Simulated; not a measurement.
Reactions of BFH7NSi2 (`B[SiH2]N[SiH2]F`).

Program: an electronic-structure code. Geometries: PBE0-D4/def2-TZVP. ΔE: electronic, gas phase. CCSD(T)/CBS adds triple-zeta CCSD(T) − MP2 to the extrapolated MP2 energy (def2 sets, frozen cores). This one scheme is used for every species. Functionals use def2-TZVPP. Each species was taken in one conformer, which may not be the lowest. Close contacts that the SMILES don't draw, and that count in the energies: Cl···B 2.10 Å in `B[SiH2][SiH2][SiH2]Cl`.

```csv
reaction,ωB97M-V (kcal/mol),r2SCAN-D4 (kcal/mol),PBE0-D4 (kcal/mol),PBE-D4 (kcal/mol),CCSD(T)/CBS(def2) (kcal/mol)
`B[SiH2]N[SiH2]F` + `[SiH3][SiH2]Cl` → `B[SiH2][SiH2][SiH2]Cl` + `N[SiH2]F`,3.0,0.0,-3.2,-5.7,2.4
`B[SiH2]N[SiH2]F` + `CCO[SiH2]C` → `B[SiH2]OCC` + `C[SiH2]N[SiH2]F`,0.1,0.2,-0.3,0.1,-1.0
`B[SiH2]N[SiH2]F` + `OBF` → `B[SiH2]OBF` + `N[SiH2]F`,-8.0,-8.1,-7.4,-6.6,-9.1
`B[SiH2]N[SiH2]F` + H₂O → `B[SiH2]O` + `N[SiH2]F`,-7.9,-8.2,-7.3,-7.0,-7.7
`B[SiH2]N[SiH2]F` + `BO` → `BO[SiH2]F` + `B[SiH2]N`,-4.7,-4.8,-4.2,-3.0,-6.2
`B[SiH2]N[SiH2]F` + `C#CNC` → `C#CN(C)[SiH2]F` + `B[SiH2]N`,2.5,2.6,2.2,2.4,0.9
`B[SiH2]N[SiH2]F` + `N[SiH2][SiH3]` → `F[SiH2]N[SiH2][SiH3]` + `B[SiH2]N`,-0.2,-0.2,-0.7,-0.3,-1.3
`B[SiH2]N[SiH2]F` + `CCBO` → `C[SiH2]N[SiH2]F` + `BCBO`,-25.4,-25.2,-24.1,-23.5,-25.2
`B[SiH2]N[SiH2]F` + `OCS[SiH3]` → `BSCO` + `F[SiH2]N[SiH2][SiH3]`,-17.8,-19.5,-20.1,-21.0,-19.0
`B[SiH2]N[SiH2]F` + `COCN` → `BNCOC` + `F[SiH2]N[SiH3]`,-41.8,-40.7,-40.3,-39.5,-42.0
```

Largest T1 diagnostic: 0.014, for `BSCO`.

Wall times of runs on species here (3 to 15 atoms): PBE-D4/def2-TZVPP single point (25 runs), 0.25 to 7 s each on 2 to 4 threads, plus one NVIDIA H100 GPU for one of the runs; PBE0-D4/def2-TZVP vibrational analysis (18 runs), 0.8 s to 4.8 min each on 2 to 4 threads, plus one NVIDIA H100 GPU for one of the runs. They ran on various AMD EPYC, Arm Neoverse and Intel Xeon processors (where recorded). Some hosts and some GPUs were shared with other jobs. The program was a development build.
